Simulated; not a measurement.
Born–Oppenheimer molecular dynamics of H5InO3 (9 atoms, charge 0, multiplicity 1). It starts at the highest image of a converged band. Of that band: The profile has 2 maxima (images 1, 5) with wells between them (image 4): this band takes more than one step, which may be the mechanism or a detour left from its start path. A structure lower than the first end lies on the path between it and the top, so the climb from that side starts below the end, which may itself be a saddle point or a shallow side well. Neighbouring images differ by up to 1.3 eV, so the band resolves the path poorly. A vibrational analysis at the climbing image gives one clearly imaginary mode, 1168i cm⁻¹: a first-order saddle point.

Theory: RKS B3LYP-D4/def2-SVP.

* ensemble: NVE (velocity Verlet)
* time step: 0.5 fs
* steps asked: 200
* starting velocities drawn for: 100 K
* seed: 10243

First frame:

```xyz
9
Properties=species:S:1:pos:R:3
In -0.121 0.025 -0.035
O 0.080 0.088 2.106
H -0.685 -0.162 2.648
O 1.437 -0.634 -1.103
H 2.271 -0.496 -0.630
O -2.037 -0.195 -0.560
H -2.123 -0.496 -1.476
H 0.135 1.924 0.837
H 0.087 1.316 1.612
```

Problem. How far do the bonds stretch over the last three quarters of this one trajectory? (Pairs bonded in most of those frames.)

Solution. 
| bond | mean (Å) | spread (Å) | shortest | longest |
| --- | --- | --- | --- | --- |
| In1–O4 | 2.032 | 0.025 | 2.00 | 2.07 |
| In1–O6 | 2.024 | 0.022 | 1.99 | 2.06 |
| In1–H8 | 1.755 | 0.069 | 1.63 | 1.88 |
| O2–H3 | 0.977 | 0.038 | 0.90 | 1.05 |
| O2–H9 | 0.985 | 0.063 | 0.88 | 1.10 |
| O4–H5 | 0.968 | 0.007 | 0.96 | 0.98 |
| O6–H7 | 0.971 | 0.015 | 0.95 | 0.99 |

Mean temperature of the second half: 986 K. The conserved energy stayed within 0.59 meV per atom of its start (net change -0.17 meV per atom), so the integration is sound. The kinetic energy rose, since the run started high on the potential surface and went downhill. It ends in pieces (H2O + H3InO2), so much of that is their flight and rotation, not heat. A run of 0.1 ps of so small a system gives no equilibrium averages. The orbitals stay closed-shell, which can raise the energy where a bond breaks towards radicals; this wasn't checked here.

The run took 8.4 min on 2 threads of Arm Neoverse V1 (shared host), peak memory 0.2 GiB.
